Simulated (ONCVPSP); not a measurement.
## PBE ONCV dataset for holmium (Ho), scalar-relativistic all-electron reference.

| Property | Result |
| --- | --- |
| Element | Ho |
| Generator | ONCVPSP 4.0.1 |
| Type | optimised norm-conserving Vanderbilt (ONCV) |
| Functional | PBE |
| Relativity | scalar-relativistic |
| Frozen core | [Kr] 4d10 |
| Valence charge | 21 |
| Reference configuration | 4f10 5s2 5p6 5d1 6s2 |
| Partial waves | 5s+6s: rc 2.10 bohr, ncon 4, nbas 8, qcut 5.9 1/bohr, 2 projectors; 5p: rc 0.55 bohr, ncon 4, nbas 7, qcut 18 1/bohr, 3 projectors, debl 3.2 Ha; 5d: rc 3.45 bohr, ncon 4, nbas 8, qcut 5 1/bohr, 2 projectors, debl 1.4 Ha; 4f: rc 0.90 bohr, ncon 4, nbas 8, qcut 21.9 1/bohr, 2 projectors, debl 3.3 Ha |
| Local potential | polynomial inside 0.50 bohr (lpopt 5, dvloc0 0 Ha) |
| Core correction | none |

All-electron outer shells of the reference configuration (PBE, scalar-relativistic, ld1.x):

```
shell  level (eV)  outermost node (bohr)  outermost maximum (bohr)
   4d     -166.33                   0.25                      0.52
   5s      -54.41                   0.61                      1.13
   5p      -29.13                   0.66                      1.28
   4f       -9.36                      –                      0.52
   6s       -4.34                   1.52                      3.26
   5d       -2.20                   0.74                      1.91
```

Does this generation succeed?

No. ONCVPSP 4.0.1 stopped with "oncvpsp: lschvkbb ERROR 2 1 100": the bound-state solver with the separable projectors failed. The 5p radius of 0.55 bohr lies inside the outermost node of the all-electron wave at 0.66 bohr.

Run time: the ONCVPSP run behind this lasted 4 s of wall time on one thread (processor not recorded).
